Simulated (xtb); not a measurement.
xtb input:

```bash
xtb mol.xyz --gfn 1 --sp --chrg 1 --uhf 0
```
mol.xyz:
```
4

Se    -0.21872388    -0.12695634     0.22222286
H     -0.59605512    -1.20668829    -0.73806274
F      0.79757714     0.72198944    -0.84885284
H      0.85447295    -0.97470113     0.82216094
```

Problem. What final total energy does it print?

Solution. -9.00026 Eh (GFN1-xTB).
